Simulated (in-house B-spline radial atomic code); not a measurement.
Spin-orbit splittings of orbital energies (j = l + 1/2 less j = l - 1/2) and ratios of mean radii (lower j over upper j) along the 8-electron series, configuration [He] 2s2 2p4. Computed with an all-electron radial atomic-structure program (B-spline basis): Dirac-Hartree-Fock, average of the configuration, finite nuclei.

For ions that NIST doesn't list, the configuration is carried over from the isoelectronic series.

| ion | Z | splitting of 2p (eV) | radius ratio of 2p |
| --- | --- | --- | --- |
| Bh99+ | 107 | 8787.46 | 0.74098 |
| Hs100+ | 108 | 9246.78 | 0.73447 |
| Mt101+ | 109 | 9729.37 | 0.72783 |
| Ds102+ | 110 | ? | ? |
| Rg103+ | 111 | ? | ? |
| Cn104+ | 112 | 11335.2 | 0.70691 |
| Fl106+ | 114 | 12553.7 | 0.6921 |
| Mc107+ | 115 | ? | ? |
| Lv108+ | 116 | 13909.3 | 0.67654 |
| Ts109+ | 117 | 14644.4 | 0.66846 |
| Og110+ | 118 | 15421.2 | 0.66017 |

Problem. Fill in the row of Ds102+.

Solution. splitting of 2p (eV): 10237.3; radius ratio of 2p: 0.72102.

Problem. Fill in the row of Rg103+.

Solution. splitting of 2p (eV): 10772.2; radius ratio of 2p: 0.71404.

Problem. Fill in the row of Mc107+.

Solution. splitting of 2p (eV): 13213.5; radius ratio of 2p: 0.68441.

Problem. With what power of Z does the column «splitting of 2p (eV)» change over this range?

Solution. A fit of the logarithm of its size against log Z from Z = 107 to 118 has slope 5.75. An unscreened hydrogenic electron would give 4 at low Z; screening makes the apparent power larger near the neutral end, and relativity raises it again at high Z.

Timing: 11 timed runs behind this needed 0.25 to 0.6 s of wall time each (median 0.37 s), on one thread (processor not recorded).
